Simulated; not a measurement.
Isolated molecules relaxed with PBE0-D4/def2-TZVP; ΔE leaves out vibrations. CCSD(T)/CBS adds triple-zeta CCSD(T) − MP2 to the extrapolated MP2 energy (def2 sets, frozen cores). Functionals use def2-TZVPP. B3LYP here is the variant with VWN-RPA as its local correlation; programs differ in this. Each species was taken in one conformer, which may not be the lowest.

Consider the formal exchange of groups at the Si–C bond: `BCC[SiH2]C` + `CCC(=O)OC` → `BCC[SiH3]` + `CCOC(=O)CC`.

`BCC[SiH2]C`:

Cartesian coordinates in Å:
```
B 1.804 -1.948 0.860
C 0.618 -0.964 0.676
C 0.198 -0.582 -0.745
Si -1.272 0.584 -0.828
C -0.916 2.211 0.029
H 2.408 -2.399 -0.074
H 2.135 -2.271 1.966
H -0.231 -1.382 1.242
H 0.870 -0.070 1.272
H 1.040 -0.121 -1.274
H -0.046 -1.483 -1.318
H -2.443 -0.071 -0.173
H -1.635 0.840 -2.252
H -0.065 2.717 -0.434
H -1.778 2.879 -0.033
H -0.687 2.060 1.087
```

`CCC(=O)OC`:

Cartesian coordinates in Å:
```
C 0.697 1.554 -1.529
C 0.160 0.181 -1.183
C -0.035 -0.016 0.294
O 0.183 0.803 1.146
O -0.495 -1.248 0.558
C -0.715 -1.532 1.935
H 1.664 1.728 -1.055
H 0.820 1.655 -2.609
H 0.021 2.337 -1.185
H 0.824 -0.614 -1.536
H -0.803 -0.009 -1.668
H -1.084 -2.554 1.974
H 0.214 -1.441 2.501
H -1.450 -0.845 2.358
```

`BCC[SiH3]`:

```xyz
13

B     0.050    0.147   -2.114
C    -0.295   -0.627   -0.823
C     0.219    0.470    0.160
Si   -0.016   -0.067    1.945
H     1.148    0.072   -2.588
H    -0.728    0.936   -2.572
H     0.261   -1.552   -0.658
H    -1.356   -0.808   -0.644
H     1.283    0.679    0.002
H    -0.314    1.417    0.014
H     0.737   -1.327    2.187
H    -1.459   -0.316    2.202
H     0.470    0.976    2.889
```

`CCOC(=O)CC`:

Z-matrix (Å, degrees):
```
C
C 1 1.509
H 1 1.093 2 109.8
H 1 1.092 2 110.8 3 119.5
H 1 1.091 2 110.7 3 -119.4
O 2 1.433 1 111.4 3 -175.9
H 2 1.091 1 111.4 3 -59.5
H 2 1.091 1 111.1 3 62.5
C 6 1.340 2 116.5 1 -84.8
O 9 1.202 6 123.9 2 -0.7
C 9 1.504 6 110.8 2 179.6
C 11 1.514 9 113.0 6 -179.9
H 11 1.095 9 107.4 6 56.5
H 11 1.095 9 107.3 6 -56.3
H 12 1.091 11 110.5 9 -179.9
H 12 1.091 11 111.0 9 -59.6
H 12 1.091 11 111.0 9 59.7
```

| level | ΔE (kJ/mol) | difference from CCSD(T)/CBS |
| --- | --- | --- |
| PBE-D4 | 29.1 | 0.2 |
| ωB97X-V | 30.3 | 1.4 |
| ωB97M-V | 31.9 | 3.0 |
| r2SCAN | 30.3 | 1.4 |
| PBE0 | 30.6 | 1.7 |
| B3LYP | 31.6 | 2.7 |
| CCSD/def2-TZVPP | 28.6 | -0.3 |
| CCSD(T)/def2-TZVPP | 26.9 | -2.0 |
| MP2/def2-QZVPP | 28.3 | -0.6 |
| CCSD/CBS(def2) | 30.6 | 1.7 |
| CCSD(T)/CBS | 28.9 | 0 |

Largest T1 diagnostic among the species: 0.013.

In def2-TZVPP, CCSD(T) changes the Hartree–Fock value by −5.6 kJ/mol (the triples alone add −1.7 kJ/mol) and MP2 changes it by −5.3 kJ/mol.

CCSD(T)/CBS has its own doubt, a few kJ/mol and more with outer-core shells, so smaller differences from it don't rank the levels.

Wall times of runs on species here (13 to 17 atoms): PBE-D4/def2-TZVPP single point (4 runs), 2.3 to 8.5 s each on 2 to 4 threads, plus one NVIDIA H100 GPU for one of the runs; wB97X-V/def2-TZVPP single point (4 runs), 9.5 to 22 s each on 2 to 4 threads, plus one NVIDIA H100 GPU for one of the runs; wB97M-V/def2-TZVPP single point (4 runs), 14 to 24 s each on 2 to 4 threads, plus one NVIDIA H100 GPU for one of the runs; MP2/def2-QZVPP single point (4 runs), 13 to 36 s each on 2 to 4 threads, plus one NVIDIA H100 GPU for 2 of the runs; PBE0-D4/def2-TZVP relaxation (4 runs), 23 to 57 s each on 2 to 4 threads, plus one NVIDIA H100 GPU for 2 of the runs; PBE0-D4/def2-TZVP vibrational analysis, 2.1 min on one NVIDIA H100 GPU, with 2 threads. They ran on AMD EPYC 7R13 or Arm Neoverse V2 (where recorded). Some hosts and some GPUs were shared, so the times are rough. The program was a development build.
